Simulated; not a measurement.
Consider the ligand exchange at the Si–N bond: `CN([SiH3])[SiH2]F` + `CC(O)O` → `CC(O)O[SiH3]` + `CN[SiH2]F`.

Gas-phase electronic energies from the program, PBE0-D4/def2-TZVP geometries. CBS: MP2 limit from def2 TZ/QZ plus the TZ coupled-cluster correction, frozen cores. Functionals use def2-TZVPP. Each species was taken in one conformer, which may not be the lowest.

```tsv
level	ΔE (eV)
ωB97X-V	-0.29
MP2/def2-TZVPP	-0.25
CCSD(T)/def2-TZVPP	-0.26
CCSD/CBS(def2)	-0.29
```

Problem. What does CCSD(T)/CBS give? (Estimate.)

Solution. Computed: -0.27 eV. The listed levels differ from it by -0.02, 0.02, 0.01, -0.02 eV.

Largest T1 diagnostic among the species: 0.011.

The D4 term adds +0.05 eV with B3LYP and +0.02 eV with PBE0; it sums over pairs of atoms, weighted by their polarisabilities, and B3LYP, whose exchange is more repulsive, gets the larger term. In def2-TZVPP, CCSD(T) changes the Hartree–Fock value by +0.16 eV (the triples alone add +0.02 eV) and MP2 changes it by +0.16 eV.

B3LYP here is the variant with VWN-RPA as its local correlation; programs differ in this.

CCSD(T)/CBS has its own doubt, a few kJ/mol and more with outer-core shells, so smaller differences from it don't rank the levels.

Wall-clock times of runs on species here (10 to 13 atoms): PBE0-D4/def2-TZVPP single point (4 runs), 2.7 to 3.2 s each on 2 to 4 threads; PBE0-D4/def2-TZVP vibrational analysis (2 runs), 2 to 3.2 min each on 2 threads. They ran on various AMD EPYC, Arm Neoverse and Intel Xeon processors. The hosts were shared, so the times are rough. The program was a development build.
